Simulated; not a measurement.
Computed with an electronic-structure code.

CH₆SSeSi (`C[SiH](S)[SeH]`) at its PBE0-D4/def2-TZVP geometry, where that method's forces vanish. The species carries charge 0 and has multiplicity 1.

| atom | x (Å) | y (Å) | z (Å) |
| --- | --- | --- | --- |
| C1 | -0.657 | -1.086 | -0.201 |
| Si2 | -0.179 | 0.672 | 0.184 |
| S3 | 1.234 | 1.406 | -1.246 |
| Se4 | 0.774 | 0.924 | 2.235 |
| H5 | -1.363 | -1.453 | 0.548 |
| H6 | 0.222 | -1.733 | -0.201 |
| H7 | -1.131 | -1.147 | -1.184 |
| H8 | -1.384 | 1.537 | 0.259 |
| H9 | 0.603 | 0.866 | -2.305 |
| H10 | 1.881 | 0.014 | 1.911 |

(1) For each bond, give half the difference of the two atoms' forces along it (eV/Å; positive pushes the atoms apart) under PBE-D4, r2SCAN-D4, B3LYP-D4, ωB97M-V in def2-TZVPP. (Estimate.)

Results:

(1) The calculation gave: 
```tsv
bond	length (Å)	PBE-D4	r2SCAN-D4	B3LYP-D4	ωB97M-V
C1–Si2	1.862	-0.02	-0.01	0.06	0.02
C1–H5	1.092	0.10	-0.01	-0.05	-0.04
C1–H6	1.092	0.11	0.00	-0.04	-0.03
C1–H7	1.094	0.10	-0.01	-0.05	-0.04
Si2–S3	2.140	0.11	0.05	0.14	0.06
Si2–Se4	2.275	0.13	0.04	0.15	-0.01
Si2–H8	1.485	0.09	-0.03	-0.17	-0.17
S3–H9	1.346	0.25	0.01	-0.03	-0.09
Se4–H10	1.470	0.27	-0.01	0.04	-0.10
```

B3LYP here is the variant with VWN-RPA as its local correlation; programs differ in this.

Wall times of runs on this molecule (10 atoms): PBE-D4/def2-TZVPP single point, 2.9 s; PBE0-D4/def2-TZVPP single point, 4.2 s; B3LYP-D4/def2-TZVPP single point, 6.5 s; r2SCAN-D4/def2-TZVPP single point, 6.5 s; wB97M-V/def2-TZVPP single point, 15 s; PBE0-D4/def2-TZVP relaxation, 40 s. They ran on 4 threads of Arm Neoverse V1. The hosts were shared, and the program was a development build.
